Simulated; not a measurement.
Values are calculated unless marked as measured or tabulated.
Q: These are the eigenvalues of the occupied orbitals of an atom or ion with whole-number occupations (hartree). Level of theory: Dirac Kohn-Sham, PBE, spin-unpolarised, spherical densities, point nucleus (a radial shooting solver on a logarithmic mesh with Libxc functionals).

orbital  eigenvalue
1s1/2     -3520.206
2s1/2     -638.5550
2p1/2     -613.9738
2p3/2     -518.4107
3s1/2     -156.7801
3p1/2     -145.6802
3p3/2     -124.1360
3d3/2     -106.1267
3d5/2     -101.6000
4s1/2     -37.78128
4p1/2     -32.91530
4p3/2     -27.49227
4d3/2     -19.62424
4d5/2     -18.60847
4f5/2      -8.37113
4f7/2      -8.12620
5s1/2      -7.55934
5p1/2      -5.79604
5p3/2      -4.65168
5d3/2      -2.11681
5d5/2      -1.95985
6s1/2      -1.10214
6p1/2      -0.67959
6p3/2      -0.54077

Which element is it, and in what charge state? The configuration may be excited. Open shells, if any, fill j = l - 1/2 first.

A: Z = 85, astatine, charge +1: At+ in [Xe] 4f13 5d10 6s2 6p5. The list shows which subshells hold electrons but not how many an open one holds; the 1s level, -3520.2 hartree, gives Z - s = 83.9 by -(Z - s)^2/2, which with screening and relativity narrows Z to a few neighbours, and the depths of the outer levels then fix element, charge and occupations together.

The calculation behind this needed 0.12 s of wall time on one thread (processor not recorded).
